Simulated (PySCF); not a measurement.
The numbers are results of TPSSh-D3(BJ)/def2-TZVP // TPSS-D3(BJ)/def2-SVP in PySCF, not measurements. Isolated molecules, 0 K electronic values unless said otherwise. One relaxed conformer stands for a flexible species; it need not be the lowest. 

Reference species: [Mo(Cl)5(NH2)] (neutral, multiplicity 1).

The coordination number comes out as 6 and the LUMO is -5.78 eV.

Changed species: [Mo(Cl)(NH2)5] (5 of 6 Cl replaced by NH2; the reference has 1 of 6 Cl replaced by NH2).

**Question.** What does the change do to the coordination number and LUMO?

**Answer.** the coordination number hardly moves; the LUMO increases by 2.78 eV, to -3.00 eV.
